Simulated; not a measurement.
The numbers below are computed, except where a source is named.
Fl I, 114 electrons, occupied as [Rn] 5f14 6d10 7s2 7p2 (a chosen configuration; the ground configuration is not known). Level of theory: Dirac Kohn-Sham, HCTH/407, spin-unpolarised, spherical densities, finite nucleus; open shells fill j = l - 1/2 first; Fermi nuclear charge, rms radius 6.1 fm (estimated from 0.836 A^(1/3) + 0.57 fm) (a radial shooting solver on a logarithmic mesh with Libxc functionals).

Unscreened Slater integrals over Kohn-Sham orbitals (hartree). Large and small components are both included. Empty in this configuration: 7p3/2.

integral,value
"F0(7p1/2,7p1/2)",0.32071
"F0(7p1/2,6d5/2)",0.38738
"G3(7p1/2,6d5/2)",0.084541
"F0(7p1/2,7s1/2)",0.35714
"G1(7p1/2,7s1/2)",0.22966
"F0(7p1/2,6d3/2)",0.39282
"G1(7p1/2,6d3/2)",0.099741
"F0(7p1/2,7p3/2)",0.24157
"G2(7p1/2,7p3/2)",0.094337
"F0(6d5/2,6d5/2)",0.56365
"F2(6d5/2,6d5/2)",0.29868
"F4(6d5/2,6d5/2)",0.20022
"F0(6d5/2,7s1/2)",0.46241
"G2(6d5/2,7s1/2)",0.16580
"F0(6d5/2,6d3/2)",0.58423
"F2(6d5/2,6d3/2)",0.30905
"G2(6d5/2,6d3/2)",0.30700
"G4(6d5/2,6d3/2)",0.20637
"F0(6d5/2,7p3/2)",0.26307
"F2(6d5/2,7p3/2)",0.068615
"G1(6d5/2,7p3/2)",0.027357
"G3(6d5/2,7p3/2)",0.021165
"F0(7s1/2,7s1/2)",0.41035
"F0(7s1/2,6d3/2)",0.47202
"G2(7s1/2,6d3/2)",0.14496
"F0(7s1/2,7p3/2)",0.25469
"G1(7s1/2,7p3/2)",0.083199
"F0(6d3/2,6d3/2)",0.60757
"F2(6d3/2,6d3/2)",0.32357
"F0(6d3/2,7p3/2)",0.26460
"F2(6d3/2,7p3/2)",0.062675
"G1(6d3/2,7p3/2)",0.019533
"G3(6d3/2,7p3/2)",0.016307
"F0(7p3/2,7p3/2)",0.20404
"F2(7p3/2,7p3/2)",0.10466

Cost: the run behind this took 0.27 s on one thread (processor not recorded).
